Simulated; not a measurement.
Input file for Ga2(mu-NH2)2(Me)4 (C₄H₁₆Ga₂N₂), SMILES [CH3][Ga]([CH3])[NH2].[CH3][Ga]([CH3])[NH2] (of the two monomers; the molecule is their bridged dimer), neutral, multiplicity 1, PBE0/def2-SVPD. Geometry optimised at PBE0-D3(BJ)/def2-SVP. The isomer is the one that the SMILES or the coordinates give; other isomers of the formula were not compared. The values are those of a single conformer.

Input:
```yaml
crystal:
  periodic: [false, false, false]
  atoms:
    - {symbol: Ga, position_ang: [1.47517892, -0.00000000, 0.00031074]}
    - {symbol: Ga, position_ang: [-1.47517892, -0.00000000, 0.00031074]}
    - {symbol: N, position_ang: [-0.00000000, 1.38926817, 0.00383001]}
    - {symbol: H, position_ang: [-0.00000000, 2.00061211, -0.81184555]}
    - {symbol: H, position_ang: [-0.00000000, 1.99647587, 0.82259405]}
    - {symbol: C, position_ang: [2.36236711, 0.00000000, 1.76645684]}
    - {symbol: H, position_ang: [3.00309398, -0.88687790, 1.89530390]}
    - {symbol: H, position_ang: [1.62376997, 0.00000000, 2.58468643]}
    - {symbol: H, position_ang: [3.00309398, 0.88687790, 1.89530389]}
    - {symbol: C, position_ang: [2.35135008, -0.00000000, -1.77132242]}
    - {symbol: H, position_ang: [2.99125194, -0.88687294, -1.90422088]}
    - {symbol: H, position_ang: [2.99125194, 0.88687293, -1.90422090]}
    - {symbol: H, position_ang: [1.60757453, -0.00000000, -2.58485063]}
    - {symbol: N, position_ang: [-0.00000000, -1.38926816, 0.00383002]}
    - {symbol: H, position_ang: [0.00000000, -2.00061212, -0.81184554]}
    - {symbol: H, position_ang: [-0.00000000, -1.99647587, 0.82259407]}
    - {symbol: C, position_ang: [-2.36236711, 0.00000000, 1.76645684]}
    - {symbol: H, position_ang: [-3.00309398, -0.88687789, 1.89530389]}
    - {symbol: H, position_ang: [-3.00309398, 0.88687790, 1.89530388]}
    - {symbol: H, position_ang: [-1.62376998, 0.00000000, 2.58468643]}
    - {symbol: C, position_ang: [-2.35135007, -0.00000000, -1.77132242]}
    - {symbol: H, position_ang: [-2.99125194, -0.88687293, -1.90422090]}
    - {symbol: H, position_ang: [-1.60757452, -0.00000000, -2.58485063]}
    - {symbol: H, position_ang: [-2.99125194, 0.88687294, -1.90422090]}
basis:
  gaussian:
    orbitals: def2-SVPD
hamiltonian:
  xc: {name: PBE0}
```

It prints:

```
WARN dft: RAYON_NUM_THREADS=2 ignored (pool sized by the plan → 2); use --threads N
Functional definition: PBE0
integrals: 0.60 GiB planned
2950 factors; their error is unknown
mean field: 2.85 GiB planned
mean field evaluation 1: about -112083.6231 eV, gradient 1.1e2 eV
mean field evaluation 2: about -112070.8143 eV, gradient 1.3e2 eV
mean field evaluation 4: about -112107.6168 eV, gradient 5.4e0 eV
mean field evaluation 8: about -112107.6934 eV, gradient 9.2e-2 eV
mean field evaluation 16: about -112108.0644 eV, gradient 2.5e-5 eV
mean field -112108.06443597 eV, -4119.8953784465 hartree, gradient 1.3e-5 eV, S^2 0.000000; 0 other end points of the search recorded, 0 dependent functions left out
reference -112108.06449790 eV, -4119.8953807226 hartree; 58, 58 occupied and 266, 266 virtual orbitals, 2950 factors
Total energy: -112108.06449790 eV, -4119.8953807226 hartree
```

Self-consistency was reached.
